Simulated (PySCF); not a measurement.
Spinor energies of Ac⁸⁵⁺ (actinium, charge +85)

Start: [He] 2s2. Calculated with PySCF 2.14 in an uncontracted even-tempered set (16 s from 20 bohr⁻², ratio 2.6; 14 p from 27 bohr⁻², ratio 2.6; 7 d from 27 bohr⁻², ratio 2.8; 4 f from 510 bohr⁻², ratio 2.8): generalised Hartree-Fock with the X2C-1e Hamiltonian and a Gaussian nucleus; spin-orbit coupling (SO) screened by Boettger's factors.

| spinor shell | electrons | ε, screened SO (eV) | weight of nominal j (screened SO) | rms radius, screened SO (bohr) |
| --- | --- | --- | --- | --- |
| 1s1/2 | 2 | -119111.4 | 1.000 | 0.0160 |
| 2s1/2 | 2 | -29907.1 | 1.000 | 0.0625 |

```json
{"quantity": "E (hartree)", "screened SO": "-11129.78370"}
{"quantity": "M_J", "screened SO": "0"}
{"quantity": "⟨J²⟩", "screened SO": "0.000"}
{"quantity": "⟨L²⟩", "screened SO": "0.000"}
{"quantity": "⟨S²⟩", "screened SO": "0.000"}
```

Breit and QED terms are absent; they matter most for the inner s and p1/2 levels.

Densities and radii are taken from the X2C orbitals without a picture-change correction, which distorts them close to the nucleus.
